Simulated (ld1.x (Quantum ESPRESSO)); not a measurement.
Plane-wave convergence, TM potential for protactinium

ld1.x (Quantum ESPRESSO) 7.5 input, shortened:

```
&input
   title='Pa', zed=91., rel=1, dft='PZ', iswitch=3,
   config='[Rn] 5f2 6d0 7s0 7p0'
 /
 &inputp
   pseudotype=2, tm=.true., lloc=2,
   nlcc=.true., new_core_ps=.true., rcore=0.70
 /
4
6S  1  0   2.00   0.00  2.50  2.50  0.0
6P  2  1   6.00   0.00  2.15  2.15  0.0
5F  4  3   2.00   0.00  1.30  1.30  0.0
6D  3  2   0.00   0.00  3.40  3.40  0.0
 &test
   configts(1)='5f2 6s2 6p6 6d0 7s0 7p0'
 /
```

The pseudo-atom Hamiltonian at the reference potential is diagonalised in spherical Bessel functions j_l(qr) that vanish at 20 bohr, with q² up to the cutoff. All-electron valence levels (Ry): 6s -5.0133, 7s -1.5823, 6p -3.2689, 7p -1.1472, 5f -1.8014, 6d -1.6243.

Problem. How do the lowest levels (Ry) of each channel move with the cutoff, and are there ghosts?

Solution.

| cutoff (Ry) | s #1 | s #2 | p #1 | p #2 | p #3 | f #1 | f #2 | d #1 | d #2 | Σ f·Δε (mRy) |
| --- | --- | --- | --- | --- | --- | --- | --- | --- | --- | --- |
| 8 | -4.9666 | -1.7591 | -3.2180 | -1.1570 | -0.5954 | -0.7815 | -0.4398 | -1.6194 | -0.7021 | 2438.7 |
| 12 | -5.0028 | -1.7623 | -3.2260 | -1.1605 | -0.5978 | -0.8034 | -0.4491 | -1.6242 | -0.7052 | 2274.4 |
| 18 | -5.0105 | -1.7624 | -3.2585 | -1.1631 | -0.5982 | -0.8299 | -0.4603 | -1.6243 | -0.7053 | 2011.1 |
| 30 | -5.0130 | -1.7624 | -3.2669 | -1.1641 | -0.5985 | -0.9553 | -0.5081 | -1.6243 | -0.7053 | 1705.2 |
| 40 | -5.0133 | -1.7625 | -3.2683 | -1.1643 | -0.5985 | -1.1642 | -0.5632 | -1.6243 | -0.7053 | 1278.1 |
| 50 | -5.0133 | -1.7625 | -3.2688 | -1.1643 | -0.5985 | -1.4273 | -0.6029 | -1.6243 | -0.7053 | 748.6 |
| 60 | -5.0134 | -1.7625 | -3.2689 | -1.1643 | -0.5985 | -1.5942 | -0.6192 | -1.6243 | -0.7053 | 414.8 |
| 80 | -5.0134 | -1.7625 | -3.2689 | -1.1643 | -0.5985 | -1.7587 | -0.6314 | -1.6243 | -0.7053 | 85.2 |
| 110 | -5.0134 | -1.7625 | -3.2689 | -1.1643 | -0.5985 | -1.7991 | -0.6340 | -1.6243 | -0.7053 | 4.5 |
| 140 | -5.0134 | -1.7625 | -3.2689 | -1.1643 | -0.5985 | -1.8013 | -0.6341 | -1.6243 | -0.7053 | 0.2 |
| 180 | -5.0134 | -1.7625 | -3.2689 | -1.1643 | -0.5985 | -1.8013 | -0.6341 | -1.6243 | -0.7053 | 0.1 |
| 400 | -5.0134 | -1.7625 | -3.2689 | -1.1643 | -0.5985 | -1.8014 | -0.6341 | -1.6243 | -0.7053 | 0.0 |

Result: no extra level below or beside the all-electron valence levels (s, p, f, d tested); 10 mRy is reached at 110 Ry and 1 mRy at 140 Ry.

1 of 9 tests not solved or not reliable.

Timing: the run behind this took 3.4 s of wall time on one thread (processor not recorded).
